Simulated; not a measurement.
Two structures of C₃H₁₁In, closed shell, reached by relaxing down either side of one saddle point (PBE0-D4/def2-TZVP). Energies are electronic, without zero-point energy. Program: an electronic-structure code. Basis: def2-TZVPP and def2-QZVPP. Cores are frozen in the correlated methods. Filled d shells of the heavier atoms are correlated. Core potentials replace the inner electrons of the atoms past krypton. The def2 sets are not built for correlating such inner shells, so the correlated values are less sure here. Extrapolation: Hartree–Fock as exp(−7.88 √X), correlation as X^−2.97. First:

```xyz
15
angstrom
In -0.0805 -0.3293 -0.0143
C 1.6304 -0.6759 1.2675
C 0.1604 -0.4079 -2.1637
C -2.0322 -0.0051 0.8629
H 0.8122 2.3464 0.2812
H 0.2257 2.5144 -0.1536
H 2.5566 -0.3528 0.7892
H 1.7183 -1.7456 1.4762
H 1.5221 -0.1583 2.2222
H 0.2263 -1.4500 -2.4880
H -0.6814 0.0554 -2.6802
H 1.0827 0.0913 -2.4672
H -2.6946 0.5258 0.1775
H -1.9533 0.5607 1.7929
H -2.4927 -0.9687 1.0974
```

Second:

In1  (-0.654, 0.829, -0.578)
C2  (1.782, -0.156, 1.353)
C3  (0.210, -0.360, -2.159)
C4  (-2.129, -0.018, 0.754)
H5  (1.692, 0.919, 1.181)
H6  (-0.223, 2.505, -0.423)
H7  (2.096, -0.656, 0.437)
H8  (0.831, -0.568, 1.696)
H9  (2.532, -0.316, 2.127)
H10  (0.224, -1.418, -1.891)
H11  (-0.386, -0.251, -3.069)
H12  (1.226, -0.032, -2.385)
H13  (-3.131, 0.257, 0.413)
H14  (-2.006, 0.371, 1.766)
H15  (-2.065, -1.106, 0.777)
(Å)

(1) Which bonds change from the first to the second?

(2) Give the saddle point's structure and its height above each. (To be estimated.)

T1 diagnostic: at most 0.013.

Results:

(1) C₃H₉In ([CH3][In]([CH3])[CH3]) + H₂ → C₂H₇In ([CH3][InH][CH3]) + CH₄; bonds formed: In1–H6, C2–H5; bonds broken: In1–C2, H5–H6.

(2) By the calculation: 1.502 eV above the first and 1.998 eV above the second (CCSD(T) at an estimated basis limit (MP2 extrapolated from triple and quadruple zeta, plus CCSD(T) − MP2 in triple zeta)).
```xyz
15
angstrom
In -0.4217 0.1287 -0.3217
C 1.5174 -0.1998 1.1236
C 0.2642 -0.3927 -2.2755
C -2.1056 0.0443 0.9885
H 0.9568 1.0854 0.5522
H 0.4565 1.8739 0.0872
H 2.5191 -0.0491 0.7149
H 1.3405 -1.2807 1.1468
H 1.4854 0.1499 2.1581
H 0.3794 -1.4742 -2.3558
H -0.4373 -0.0575 -3.0391
H 1.2307 0.0806 -2.4468
H -2.9654 0.5503 0.5495
H -1.8447 0.5339 1.9267
H -2.3755 -0.9928 1.1914
```

Labels in which every atom is bracketed show which atoms are joined, not bond orders.

For scale, one of the runs: CCSD(T)/def2-TZVPP, 297 basis functions, launched by `dft run in.yaml --threads 8 --pin off --events-out ev --progress --plain --max-ram 19148MiB`. The run took 3.9 min on 8 CPU threads of an Arm Neoverse V2 (shared host), with 11 GiB of host memory at its peak.
